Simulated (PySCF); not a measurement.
Compound: C3H6NSSi (doublet state).
Cartesian coordinates in Å at the GFN2-xTB level; atoms count from 1:
```xyz
12
C3H6NSSi angstrom
C      2.6752    0.1065    0.1895
C      1.4555    0.6356    0.2069
C      0.2593   -0.1653    0.3655
N     -0.8815    0.3654    0.3827
Si    -2.4958   -0.2050    0.5172
S     -3.2908   -0.2020   -1.4439
H      3.5574    0.7119    0.0710
H      2.8302   -0.9559    0.2921
H      1.2958    1.6992    0.1024
H      0.4232   -1.2446    0.4732
H     -3.1452    0.8156    1.3216
H     -2.6820   -1.5622    1.0252
```

As a line formula: `C=C/C=N/[SiH2][S]` [radical].

Level of theory: UKS B3LYP, pcH-1 on C H N S Si, non-relativistic, mean-field spin-orbit, GIAO (PySCF). One conformer (not necessarily the lowest) at the GFN2-xTB geometry, without solvent, vibrations or thermal averaging. A GFN2-xTB geometry isn't a minimum of the functional, and hyperfine couplings can be far from their values at a DFT geometry, by a factor of two or more for some ions and for spin on atoms past the first row.

Output of the driver script. The program numbers atoms from 0.

```
UKS, coarse grid
  cycle   1  E = -860.29183566  |g| = 3.54e-01
  cycle   2  E = -860.22635928  |g| = 5.27e-01
  cycle   3  E = -860.35139332  |g| = 1.26e-01
  cycle   4  E = -860.35772273  |g| = 5.42e-02
  cycle   5  E = -860.35948007  |g| = 1.23e-02
  cycle   6  E = -860.35962146  |g| = 9.13e-03
  cycle   7  E = -860.35968872  |g| = 2.31e-03
  cycle   8  E = -860.35970587  |g| = 1.37e-03
  cycle   9  E = -860.35971352  |g| = 6.96e-04
UKS, final grid
  cycle   1  E = -860.35967660  |g| = 6.73e-04
  cycle   2  E = -860.35968116  |g| = 6.69e-04
  cycle   3  E = -860.35968337  |g| = 5.93e-04
  cycle   4  E = -860.35969174  |g| = 6.03e-04
  cycle   5  E = -860.35971426  |g| = 4.58e-04
  cycle   6  E = -860.35972324  |g| = 3.91e-04
  cycle   7  E = -860.35972821  |g| = 3.06e-04
  cycle   8  E = -860.35973600  |g| = 2.33e-04
  cycle   9  E = -860.35973724  |g| = 1.38e-04
  cycle  10  E = -860.35973721  |g| = 8.14e-05
  cycle  11  E = -860.35973741  |g| = 1.06e-04
  cycle  12  E = -860.35973741  |g| = 3.71e-05
  cycle  13  E = -860.35973741  |g| = 2.09e-05
E = -860.35973741 Eh   <S^2> = 0.7527 (exact 0.7500)
g shifts (ppm)      1          2          3
  rmc          -209       -209       -209
  gc            -20         47         42
  oz_so         119      32706     467498
  total        -109      32545     467333
hyperfine (MHz)  atom isotope    a_iso     a_fc   dipolar eigenvalues
    0   13C      -0.09      -0.09     -0.17     -0.02      0.20
    1   13C       0.00       0.00     -0.18     -0.07      0.25
    2   13C      -0.59      -0.59     -0.53     -0.06      0.60
    3   14N      -0.09      -0.09     -0.30     -0.13      0.43
    4  29Si      29.38      29.38     -1.10     -0.07      1.17
    5   33S      11.44      11.44    -85.97    -85.71    171.68
    6    1H       0.04       0.04     -0.23     -0.20      0.42
    7    1H       0.05       0.05     -0.31     -0.29      0.59
    8    1H      -0.02      -0.02     -0.54     -0.51      1.05
    9    1H       0.34       0.34     -1.03     -0.81      1.84
   10    1H      49.74      49.74     -2.73     -1.54      4.27
   11    1H      71.93      71.93     -3.40     -0.73      4.13
```

The SCF converged. Why should these EPR parameters still be doubted?

The largest g shift is +0.467, past the limit of 0.03 at which the run flags a species of elements up to argon. The orbital-Zeeman/spin–orbit term is second order, a sum of spin–orbit matrix elements over excitation energies, so it grows and becomes less reliable as an excited state comes close; a shift this large should be checked with a method that treats spin–orbit coupling variationally or among several states. The contact and dipolar couplings don't rest on that expansion, but they belong to the state that the SCF found, and a close-lying state with the spin in another orbital would have other couplings; no stability test was run. The run left out the spin–orbit part of the hyperfine coupling.

Where is the spin in this solution (atoms counted from 1)?

The largest Mulliken spin population is on S6 (+0.97). ⟨S²⟩ = 0.7527 against the exact 0.7500, so spin contamination is small. 

Average a_iso over equivalent nuclei, turn it into first-order splittings with g = 2.0023, and give the multiplets for abundant isotopes (0.05 mT or more).

| nuclei (from 1) | isotope | I | position | a_iso (MHz) | \|a\| (mT) | splits into |
| --- | --- | --- | --- | --- | --- | --- |
| H11/H12 | 1H | 1/2 | 2 bonds from S6 | 60.8 | 2.17 | 1:2:1 triplet |

Class means assume fast exchange of nuclei equivalent by connectivity; if that motion is slow, each nucleus keeps its own coupling. The 1H value of +60.8 MHz is a mean of couplings from 49.7 to 71.9 MHz in this one geometry, not an average over conformers.

Run time: the PySCF run behind this (12 atoms in its input) took 39 s of wall time on one thread of Intel Xeon 6975P-C, with a peak memory of 0.77 GiB. The host was shared with other jobs.
